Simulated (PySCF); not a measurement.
A survey of ¹⁵N NMR shifts

No solvent, fast rotation and ring inversion assumed for equivalent nuclei, non-relativistic Hamiltonian, one computed conformer. Geometry from GFN2-xTB; σ from GIAO-PBE0/pcSseg-1; PySCF.

Shieldings were converted by a linear fit to measured shifts: ¹⁵N (scatter 6.3 ppm rms vs CH3NO2, solution or neat liquid). A few per cent of atoms miss by over 2 rms, more outside the fitted compound classes.

(1) Give the ¹⁵N shifts of `CN(C)C(=S)c1ccco1`, `CC(C)[C@]1(F)[SiH2]C=C1C#N`, `Cc1cc[n+]([O-])cc1CS`, `C[C@@H]1CCN([Si@@H](C)P)C1`.

(2) Order these by ¹⁵N shift, lowest first.
A. C#C[C@@]1(S)CCNC(=O)C1
B. CN=P1(C[SiH3])CCCC1
C. CCc1pcpc(C#N)p1
D. CC(C)(CN)[SiH2]O[SiH3]
E. N[SiH2]P([SiH3])[SiH3]

Answers

(1) 
| compound | environment | δ (ppm) |
| --- | --- | --- |
| CN(C)C(=S)c1ccco1 | thioamide-type nitrogen | -258.2 |
| CC(C)[C@]1(F)[SiH2]C=C1C#N | nitrile nitrogen | -89.6 |
| Cc1cc[n+]([O-])cc1CS | cationic ring nitrogen | -85.7 |
| C[C@@H]1CCN([Si@@H](C)P)C1 | nitrogen bonded to 2 C, Si, in a 5-membered ring | -363.2 |

(2) E (-388.6 ppm, nitrogen bonded to Si, 2 H), D (-359.1 ppm, amine nitrogen), B (-334.3 ppm, nitrogen bonded to C, P), A (-276.8 ppm, amide-type nitrogen), C (-73.7 ppm, nitrile nitrogen).

Cost: 9 timed runs behind this (PBE0/pcSseg-1 NMR shielding; inputs of 15 to 25 atoms) took 19 to 83 s of wall time each (median 52 s), on one thread of various AMD EPYC, Arm Neoverse and Intel Xeon processors (where recorded). Some hosts were shared, so the times are rough.
